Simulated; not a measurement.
Pulling the pair apart

The pair of H2 (SMILES [H][H], atoms 1–2) and C2H4O2 (SMILES COC=O, atoms 3–10), both closed shells, in one local arrangement (a lower one may exist), relaxed at PBE0-D4/def2-TZVP:

```xyz
10
angstrom
H 0.1360 0.0375 -3.3274
H 0.3481 -0.0295 -2.6144
C -0.9953 0.2556 0.4019
O 0.3499 -0.0799 0.0606
C 1.1534 -0.3304 1.0913
O 0.8406 -0.2960 2.2447
H -1.0186 1.1533 1.0209
H -1.5064 0.4287 -0.5420
H -1.4652 -0.5633 0.9479
H 2.1576 -0.5760 0.7166
```

C2H4O2 is shifted rigidly along the line between the mean atom positions of the two fragments (negative: closer). Counterpoise interaction energies in kJ/mol. Computed with an electronic-structure code (basis: def2-TZVPPD); correlated methods freeze the cores. B3LYP uses VWN-RPA correlation.

| shift (Å) | MP2 | B3LYP-D4 | wB97M-V |
| --- | --- | --- | --- |
| -0.27 | -1.3 | -1.5 | -1.4 |
| -0.13 | -2.0 | -2.1 | -2.0 |
| 0.00 | -2.2 | -2.2 | -2.1 |
| 0.13 | -2.2 | -2.2 | -2.1 |
| 0.32 | -1.9 | -1.9 | -1.8 |
| 0.67 | -1.4 | -1.4 | -1.3 |
| 1.34 | -0.6 | -0.7 | -0.6 |
| 2.68 | -0.1 | -0.4 | -0.1 |

Task: What does CCSD(T) give at these shifts? (To be estimated.)

Result: By the calculation: -1.4, -2.0, -2.3, -2.2, -2.0, -1.4, -0.6, -0.1 kJ/mol. For zero shift, CCSD(T) at an estimated basis limit (MP2 extrapolated from triple and quadruple zeta, plus CCSD(T) − MP2 in triple zeta) gives -2.5 kJ/mol. These are counterpoise interaction energies, counted from the two frozen fragments.

No T1 diagnostic of these runs exceeds 0.016.

For scale, one of the runs: CCSD(T)/def2-TZVPPD, 256 basis functions, launched by `dft run in.yaml --threads 4 --pin off --events-out ev --progress --plain --max-ram 9574MiB`. Time: 78 s of wall clock on 4 CPU threads of an Intel Xeon Platinum 8488C; the host was shared. Peak host memory: 6.1 GiB.
